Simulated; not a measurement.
The numbers below are computed, except where a source is named.
Trend from Ne2+ to Rn2+: ionisation energy by Delta-SCF between NIST ground configurations, and size. Level of theory: Dirac Kohn-Sham, PBE, spin-unpolarised, spherical densities, point nucleus; open shells are shared between the two j in proportion to 2j + 1 (a radial shooting solver on a logarithmic mesh with Libxc functionals).

| species | configuration | configuration of the ion | IE (eV) | NIST (eV) | kind | -e(HOMO) (eV) | r at 0.001 e/bohr^3 (bohr) |
|---|---|---|---|---|---|---|---|
| Ne2+ | [He] 2s2 2p4 | [He] 2s2 2p3 | 67.430 | 63.423 | exp. | 54.775 (2p3/2) | 2.38 |
| Ar2+ | [Ne] 3s2 3p4 | [Ne] 3s2 3p3 | 42.584 | 40.74 | semi-emp. | 35.346 (3p3/2) | 3.19 |
| Kr2+ | [Ar] 3d10 4s2 4p4 | [Ar] 3d10 4s2 4p3 | 37.084 | 35.84 | exp. | 30.714 (4p3/2) | 3.48 |
| Xe2+ | [Kr] 4d10 5s2 5p4 | [Kr] 4d10 5s2 5p3 | 31.763 | 31.05 | semi-emp. | 26.148 (5p3/2) | 3.87 |
| Rn2+ | [Hg] 6p4 | [Hg] 6p3 | 30.005 | 29 | semi-emp. | 23.762 (6p3/2) | 4.02 |

Reference values: NIST Atomic Spectra Database (exp. = measured, semi-emp. = semi-empirical, theory = theoretical value adopted there). Spin polarisation and multiplet splitting are left out, so open shells lie too high by an amount that depends on their filling. Sharing an open shell by 2j + 1 raises it above the true ground level by a part of the spin-orbit splitting, which enters the differences from NIST.

Beside tabulated values, note that spin-unpolarised runs miss the spin-polarisation part of the exchange energy of open shells.

Time and hardware: 10 timed runs behind this took 0.04 to 0.18 s of wall time each (median 0.1 s), on one thread (processor not recorded).
